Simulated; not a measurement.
Cu IV, configuration [Ne] 3s1 3p6 3d8 4p1 (not the ground configuration). All-electron calculation, Dirac Kohn-Sham, PBE, spin-unpolarised, spherical densities, finite nucleus; open shells are shared between the two j in proportion to 2j + 1; Fermi nuclear charge, rms radius 3.8823 fm. Program: a radial shooting solver on a logarithmic mesh with Libxc functionals.

X-ray form factor f0, the Fourier transform of the density (f0(0) = 26):

sin(theta)/lambda (1/angstrom)  f0 (electrons)
0.05                                    25.691
0.1                                     24.838
0.15                                    23.612
0.2                                     22.190
0.25                                    20.692
0.3                                     19.186
0.4                                     16.294
0.5                                     13.734
0.6                                     11.630
0.8                                      8.783
1                                        7.225
1.25                                     6.108
1.5                                      5.282
2                                        3.830

Cost: the run behind this needed 0.09 s on one thread (processor not recorded).
